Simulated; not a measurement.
Problem. These are the eigenvalues of the occupied orbitals of an atom or ion with whole-number occupations (hartree). Method: Dirac Kohn-Sham, BLYP, spin-unpolarised, spherical densities, finite nucleus; Fermi nuclear charge, rms radius of each element as measured or else 0.836 A^(1/3) + 0.57 fm; computed with a radial shooting solver on a logarithmic mesh with Libxc functionals.

1s1/2: -6068.294
2s1/2: -1200.705
2p1/2: -1166.546
2p3/2: -873.5653
3s1/2: -316.3151
3p1/2: -299.9600
3p3/2: -230.0256
3d3/2: -204.3656
3d5/2: -191.6161
4s1/2: -87.17369
4p1/2: -79.34649
4p3/2: -59.87444
4d3/2: -47.61210
4d5/2: -44.29333
4f5/2: -28.14757
4f7/2: -27.19526
5s1/2: -21.07825
5p1/2: -17.70520
5p3/2: -12.39139
5d3/2: -7.46788
5d5/2: -6.69590
6s1/2: -3.25417
6p1/2: -2.16327
6p3/2: -1.24794
5f5/2: -1.09918
5f7/2: -0.96340
7s1/2: -0.23546
6d3/2: -0.14216

Which element is it, and in what charge state? The configuration may be excited. Open shells, if any, fill j = l - 1/2 first.

Solution. Z = 106, seaborgium, charge 0: Sg in [Rn] 5f14 6d4 7s2. The list shows which subshells hold electrons but not how many an open one holds; the 1s level, -6068.3 hartree, gives Z - s = 110.2 by -(Z - s)^2/2, which with screening and relativity narrows Z to a few neighbours, and the depths of the outer levels then fix element, charge and occupations together.

Timing: the run behind this needed 0.21 s on one thread (processor not recorded).
